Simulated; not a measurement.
System: C$_{3}$H$_{6}$Cl$_{2}$Si (charge 0, singlet). 
Coordinates optimised at B3LYP-D3(BJ)/def2-TZVP:
```
C
H 1 1.0909
H 1 1.0926 2 107.73
C 1 1.4897 2 111.34 3 120.74
C 4 1.3286 1 126.01 2 26.12
H 4 1.0833 5 116.28 1 -177.46
Cl 5 1.7334 4 122.58 6 0.80
Cl 5 1.7336 4 123.17 6 -179.14
Si 1 1.8968 2 108.18 3 -116.72
H 9 1.4791 1 109.66 2 -61.18
H 9 1.4819 10 109.12 1 119.94
H 9 1.4827 10 109.66 11 119.40
```
Charge 0, spin multiplicity 1.

Property: atomisation energy (electronic, to ground-state atoms), in kcal/mol. Cores are frozen in the correlated levels unless marked. Open shells are spin-unrestricted. No spin-orbit coupling. Non-relativistic. The coupled-cluster limit lacks core correlation, which all-electron functionals hold. CBS marks a two-point X^-3 extrapolation of the correlation energy; Hartree-Fock from the larger set.

| level | program | atomisation energy (kcal/mol) |
|---|---|---|
| PBE-D3(BJ)/def2-TZVPD | unnamed code + dftd3 | 1051.7 |
| PBE0/def2-QZVPP | unnamed code | 1028.6 |
| wB97M-V/def2-TZVPD | unnamed code | 1029.5 |
| wB97X-V/def2-TZVPD | unnamed code | 1029.7 |
| B2PLYP/def2-TZVPD | unnamed code | 1009.8 |
| MP2/6-31G | unnamed code | 837.1 |
| CCSD(T)/CBS(cc-pV(T+d)Z,cc-pV(Q+d)Z) | unnamed code | 1026.5 |
